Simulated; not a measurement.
Reactions of HLiO (`[Li][OH]`).

Isolated molecules relaxed with PBE0-D4/def2-TZVP; ΔE leaves out vibrations. CCSD(T)/CBS adds triple-zeta CCSD(T) − MP2 to the extrapolated MP2 energy (def2 sets, frozen cores). This one scheme is used for every species. No spin–orbit coupling; open shells (•) take unrestricted orbitals. For Li outer-core shells are correlated without core-valence functions, which leaves a few kJ/mol of doubt a bond. One conformer a species, not always the lowest.

Order these by ΔE at CCSD(T)/CBS, lowest first. (Estimate.)
A. `[Li][OH]` + `[CH3]`• → `[Li][O]`• + CH₄
B. `[Li][OH]` + CH₃OH → `[Li][O]C` + H₂O
C. `[Li][OH]` + H₂ → `[LiH]` + H₂O
D. `[Li][OH]` + `[OH]`• → `[Li][O]`• + H₂O
E. `[Li][OH]` + `O=C/C=C\O` → `[Li-]1[O]C=CC=[O+]1` + H₂O

E (-1.61 eV), B (-0.03 eV), D (+0.10 eV), A (+0.70 eV), C (+1.33 eV).

Largest T1 diagnostic: 0.018, for `O=C/C=C\O`.

Wall-clock times of runs on species here: PBE0-D4/def2-TZVP vibrational analysis (12 runs), 0.15 s to 3.9 min each. They ran on 2 threads of AMD EPYC 7R13 (where recorded). Some shared hosts; development build.
